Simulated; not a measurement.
Consider the cleavage of the Si–Sn bond: `C[SiH](O)[SnH3]` + NH₃ → `C[SiH](N)O` + `[SnH4]`.

Computed with an electronic-structure code on PBE0-D4/def2-TZVP structures; ΔE is electronic, products minus reactants. CCSD(T)/CBS adds triple-zeta CCSD(T) − MP2 to the extrapolated MP2 energy (def2 sets, frozen cores). This one scheme is used for every species. Functionals use def2-TZVPP. B3LYP here is the variant with VWN-RPA as its local correlation; programs differ in this. Elements past krypton have def2 core potentials. For Sn outer-core shells are correlated without core-valence functions, which leaves a few kJ/mol of doubt a bond. Each species was taken in one conformer, which may not be the lowest.

```tsv
level	ΔE (kJ/mol)	difference from CCSD(T)/CBS
PBE0-D4	-40.8	4.2
B3LYP-D4	-47.9	-2.9
ωB97M-V	-54.6	-9.6
PBE	-36.3	8.7
SCS-MP2/def2-TZVPP	-55.3	-10.3
CCSD/def2-TZVPP	-54.7	-9.7
CCSD(T)/def2-TZVPP	-52.2	-7.2
HF/def2-QZVPP	-69.9	-24.9
MP2/def2-QZVPP	-47.8	-2.8
CCSD/CBS(def2)	-47.5	-2.5
CCSD(T)/CBS	-45.0	0
```

Largest T1 diagnostic among the species: 0.013.

In def2-TZVPP, CCSD(T) changes the Hartree–Fock value by +17.2 kJ/mol (the triples alone add +2.5 kJ/mol) and MP2 changes it by +17.7 kJ/mol. From PBE to PBE0 (25 % exact exchange), in def2-TZVPP and without D4, ΔE moves by −6.6 kJ/mol.

CCSD(T)/CBS has its own doubt, a few kJ/mol and more with outer-core shells, so smaller differences from it don't rank the levels.

Wall-clock times of runs on species here (4 to 12 atoms): PBE0-D4/def2-TZVPP single point (4 runs), 0.46 to 3.7 s each; CCSD(T)/def2-TZVPP single point (4 runs), 1.6 s to 4.8 min each. They ran on 2 to 4 threads of AMD EPYC 7R13 or Arm Neoverse V1 (where recorded). Some hosts were shared with other jobs. The program was a development build.
